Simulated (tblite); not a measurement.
Species: C4H10NPSi.
Cartesian coordinates in Å at the GFN2-xTB level; atoms count from 1:
```xyz
17
C4H10NPSi angstrom
C     -2.4788    0.2964    0.5930
C     -1.7681   -0.8159    0.4602
C     -0.4058   -0.8944   -0.0371
C      0.1543   -2.0871   -0.2443
Si     0.5729    0.6872   -0.3930
N      0.7680    1.4984    1.1188
P      2.5935    0.1191   -1.2025
H     -2.0838    1.2609    0.3244
H     -3.4903    0.2807    0.9621
H     -2.2189   -1.7649    0.7288
H      1.1603   -2.1776   -0.6254
H     -0.3673   -3.0137   -0.0534
H     -0.0732    1.4745   -1.4660
H      1.4410    2.2424    1.2092
H     -0.0349    1.6739    1.7015
H      3.1411   -0.1776    0.0299
H      3.0830    1.4097   -1.1676
```

Computed with GFN2-xTB (tblite): harmonic, unscaled wavenumbers at the GFN2-xTB geometry, gas phase. Against measured fundamentals such values can be off by several per cent, at times by over 20. Modes of hydrogen on phosphorus and silicon can be 10 to 20 % off. One conformer, not necessarily the lowest.

Harmonic wavenumbers (cm⁻¹): 47.3, 102.8, 111.1, 120.6, 147.7, 166.9, 195.8, 228.4, 352.0, 370.9, 438.1, 469.3, 502.7, 574.3, 616.7, 632.1, 646.5, 700.8, 725.8, 752.0, 804.9, 882.1, 889.3, 907.8, 931.4, 1013.3, 1018.7, 1153.0, 1248.4, 1292.8, 1402.3, 1420.1, 1497.7, 1634.9, 1674.9, 2095.5, 2313.9, 2402.1, 3027.6, 3060.5, 3083.7, 3107.1, 3131.9, 3460.7, 3501.1.

A = 2837, B = 1153, C = 899.1 MHz; mass 131.032 u (most abundant isotopes); point group C1, symmetry number 1.

Q: What is the zero-point energy?

A: Half the sum of the wavenumbers: 27429 cm⁻¹ = 78.42 kcal/mol.

Q: What is S at 200 K and 1 bar for an ideal gas of classical rigid rotors and harmonic oscillators?

A: Translation 38.57, rotation 27.89, vibration 20.91: S = 87.4 cal/(mol K).

Q: And Cp and H(200 K) − H(0)?

A: Cp = 30.99 cal/(mol K), of which vibrations give 23.04 (their classical limit is 45 R = 89.4); H(200 K) − H(0) = 3.92 kcal/mol without the zero-point energy, 2.33 from vibrations.

Q: What must be added to the electronic energy to get the Gibbs energy at 200 K and 1 bar?

A: ZPE + [H(200 K) − H(0)] − T·S = 78.42 + 3.92 − 17.47 = 64.87 kcal/mol.

Q: Which modes carry the vibrational entropy at 200 K?

A: 47.3 cm⁻¹: 4.14; 102.8 cm⁻¹: 2.63; 111.1 cm⁻¹: 2.48; 120.6 cm⁻¹: 2.33; 147.7 cm⁻¹: 1.96; 166.9 cm⁻¹: 1.74 cal/(mol K); the other 39 give 5.63 together.

Q: Blend soft modes into free rotors: weight 1/[1 + (100 cm⁻¹/ν̃)⁴] for the oscillator and the rest for a rotor with moment μB/(μ + B), μ = h/(8π²ν), B = 10⁻⁴⁴ kg m². What vibrational entropy results?

A: 19.94 cal/(mol K) in place of 20.91, which changes −T·S at 200 K by +0.19 kcal/mol.

Hindered rotation and anharmonicity are outside this model. Other conformers, if any are populated, would add a mixing term that is left out. The structure is chiral; the term R ln 2 for an equal mix with its mirror image is left out.

The run took 1.1 s of wall time on one thread of an Arm Neoverse N1, shared host with 64 logical CPUs at a one-minute load of 59. This covers the Hessian and the dipole derivatives.
